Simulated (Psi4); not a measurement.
The Psi4 input:
```
memory 2 GB

molecule {
0 1
Sb   -0.00538098   -0.01804812   -0.00232090
F     1.27108124   -0.77244999    1.17556001
F    -1.28766979    0.72948715   -1.17818027
F     0.23534493    1.68191679    0.82082326
F     1.08319346   -0.49526191   -1.49023129
F    -1.32250323   -1.22629968    0.65862935
}

set {
  basis sto-3g
  scf_type pk
}

energy('m06-2x')
print_variables()
```

Task: What is the computed nuclear repulsion energy (M06-2X/STO-3G in Psi4 1.11)?

Result: 785.1584 Eh

Task: Estimate the number of basis functions that M06-2X/STO-3G returns for this input.

Result: 52

Task: What is the computed dipole moment (M06-2X/STO-3G)?

Result: 0.01 D

Task: What total energy does M06-2X/STO-3G give?

Result: -6745.4785 Eh
